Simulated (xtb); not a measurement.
xtb input (GFN2-xTB):

```bash
xtb mol.xyz --gfn 2 --ohess tight --chrg -1 --uhf 0
```
mol.xyz:
```
5

B     -0.39745614    -0.05993824    -0.01854705
N      0.86737799    -0.50659096     0.00446404
H     -1.33275444    -0.80261007     0.00008731
H     -0.74569457     1.23122233     0.04163185
H      1.62552613     0.12584629     0.03304794
```

Output:

```
           -------------------------------------------------
          |                Calculation Setup                |
           -------------------------------------------------

           -------------------------------------------------
          |                 G F N 2 - x T B                 |
           -------------------------------------------------

        Reference                      10.1021/acs.jctc.8b01176
      * Hamiltonian:
        H0-scaling (s, p, d)           1.850000    2.230000    2.230000
        zeta-weighting                 0.500000
      * Dispersion:
        s8                             2.700000
        a1                             0.520000
        a2                             5.000000
        s9                             5.000000
      * Repulsion:
        kExp                           1.500000    1.000000
        rExp                           1.000000
      * Coulomb:
        alpha                          2.000000
        third order                    shell-resolved
        anisotropic                    true
        a3                             3.000000
        a5                             4.000000
        cn-shift                       1.200000
        cn-exp                         4.000000
        max-rad                        5.000000

          ...................................................
          :                      SETUP                      :
          :.................................................:
          :  # basis functions                  11          :
          :  # atomic orbitals                  11          :
          :  # shells                            7          :
          :  # electrons                        12          :
          :  max. iterations                   250          :
          :  Hamiltonian                  GFN2-xTB          :
          :  restarted?                      false          :
          :  GBSA solvation                  false          :
          :  PC potential                    false          :
          :  electronic temp.          300.0000000     K    :
          :  accuracy                    1.0000000          :
          :  -> integral cutoff          0.2500000E+02      :
          :  -> integral neglect         0.1000000E-07      :
          :  -> SCF convergence          0.1000000E-05 Eh   :
          :  -> wf. convergence          0.1000000E-03 e    :
          :  Broyden damping             0.4000000          :
          :  net charge                         -1          :
          :  unpaired electrons                  0          :
          ...................................................

 iter      E             dE          RMSdq      gap      omega  full diag
   1     -5.5894843 -0.558948E+01  0.109E+01    7.90       0.0  T
   2     -5.7392889 -0.149805E+00  0.898E+00    3.94       1.0  T
   3     -5.8693053 -0.130016E+00  0.548E+00    5.74       1.0  T
   4     -5.9019544 -0.326491E-01  0.221E+00    5.07       1.0  T
   5     -5.8937229  0.823148E-02  0.137E+00    5.54       1.0  T
   6     -5.9027011 -0.897820E-02  0.309E-01    5.12       1.0  T
[...]
   full:       -0.184       0.751      -0.007       1.966
molecular quadrupole (traceless):
                xx          xy          yy          xz          yz          zz
 q only:       -2.637       1.430      -0.968      -0.003      -0.082       3.605
  q+dip:       -1.596       2.354      -1.229       0.020      -0.050       2.825
   full:       -2.007       2.715      -1.829       0.020      -0.084       3.836

           -------------------------------------------------
          |                Geometry Summary                 |
           -------------------------------------------------

      molecular mass/u    :       27.8415535
   center of mass at/Å    :        0.2660852      -0.2611162       0.0079427
  moments of inertia/u·Å² :        0.2919094E+01   0.1637593E+02   0.1929502E+02
rotational constants/cm⁻¹ :        0.5774954E+01   0.1029415E+01   0.8736779E+00

 * 2 selected distances

     #   Z          #   Z                                           value/Å
     1   5 B        2   7 N                                       1.3503225 (max)
     1   5 B        3   1 H                                       1.2230025 (min)

 * 2 distinct bonds (by element types)

   Z      Z             #   av. dist./Å        max./Å        min./Å
   1 H    5 B           1     1.2230025     1.2230025     1.2230025
   5 B    7 N           1     1.3503225     1.3503225     1.3503225

           -------------------------------------------------
          |               Frequency Printout                |
           -------------------------------------------------
 projected vibrational frequencies (cm⁻¹)
eigval :       -0.00    -0.00     0.00     0.00     0.00     0.00
eigval :      792.40   824.51   873.46  1109.34  1172.67  1474.50
eigval :     1748.41  2123.47  3181.68
 reduced masses (amu)
   1: 11.83   2: 10.60   3:  8.56   4:  9.29   5:  9.22   6:  2.55   7:  2.28   8:  4.30
   9:  1.93  10:  4.69  11:  2.20  12: 10.98  13:  1.67  14:  1.54  15:  1.88
 IR intensities (km·mol⁻¹)
   1: 32.37   2: 31.48   3: 19.15   4: 12.99   5: 21.27   6:  2.05   7: 61.56   8:253.53
   9: 25.95  10:207.22  11:170.54  12:362.75  13:860.80  14:630.95  15:310.12
 Raman intensities (Ä⁴*amu⁻¹)
   1:  0.00   2:  0.00   3:  0.00   4:  0.00   5:  0.00   6:  0.00   7:  0.00   8:  0.00
   9:  0.00  10:  0.00  11:  0.00  12:  0.00  13:  0.00  14:  0.00  15:  0.00
 output can be read by thermo (or use thermo option).
 writing <g98.out> molden fake output.
 recommended (thermochemical) frequency scaling factor: 1.0
           -------------------------------------------------
          |             Thermodynamic Functions             |
           -------------------------------------------------

cs  symmetry found (for desy threshold:  0.10E+00) used in thermo

          ...................................................
          :                      SETUP                      :
          :.................................................:
          :  # frequencies                           9      :
          :  # imaginary freq.                       0      :
          :  linear?                             false      :
          :  only rotor calc.                    false      :
          :  symmetry                               cs      :
          :  rotational number                       1      :
          :  scaling factor                  1.0000000      :
          :  rotor cutoff                   50.0000000 cm⁻¹ :
          :  imag. cutoff                  -20.0000000 cm⁻¹ :
          :.................................................:

    mode    ω/cm⁻¹     T·S(HO)/kcal·mol⁻¹    T·S(FR)/kcal·mol⁻¹   T·S(vib)
   ------------------------------------------------------------------------
Note: The following floating-point exceptions are signalling: IEEE_DENORMAL
normal termination of xtb
   ------------------------------------------------------------------------

   temp. (K)  partition function   enthalpy   heat capacity  entropy
                                   cal/mol     cal/K/mol   cal/K/mol   J/K/mol
 298.15  VIB   1.07                  164.520      2.427      0.681
         ROT  0.232E+04              888.752      2.981     18.381
         INT  0.248E+04             1053.273      5.408     19.062
         TR   0.142E+27             1481.254      4.968     35.890
         TOT                        2534.5266    10.3765    54.9525   229.9212

       T/K    H(0)-H(T)+PV         H(T)/Eh          T*S/Eh         G(T)/Eh
   ------------------------------------------------------------------------
    298.15    0.403903E-02    0.343397E-01    0.261097E-01    0.822997E-02
   ------------------------------------------------------------------------

         :::::::::::::::::::::::::::::::::::::::::::::::::::::
         ::                  THERMODYNAMIC                  ::
         :::::::::::::::::::::::::::::::::::::::::::::::::::::
         :: total free energy          -5.830310828384 Eh   ::
         ::.................................................::
         :: total energy               -5.838540798026 Eh   ::
         :: zero point energy           0.030300643772 Eh   ::
         :: G(RRHO) w/o ZPVE           -0.022070674131 Eh   ::
         :: G(RRHO) contrib.            0.008229969641 Eh   ::
         :::::::::::::::::::::::::::::::::::::::::::::::::::::

optimized geometry written to: xtbopt.xyz

           -------------------------------------------------
          | TOTAL ENERGY               -5.838540798026 Eh   |
          | TOTAL ENTHALPY             -5.804201129034 Eh   |
          | TOTAL FREE ENERGY          -5.830310828384 Eh   |
          | GRADIENT NORM               0.000164786245 Eh/α |
          | HOMO-LUMO GAP               5.225990989284 eV   |
           -------------------------------------------------

------------------------------------------------------------------------
------------------------------------------------------------------------
 total:
 SCF:
 ANC optimizer:
 analytical hessian:
```
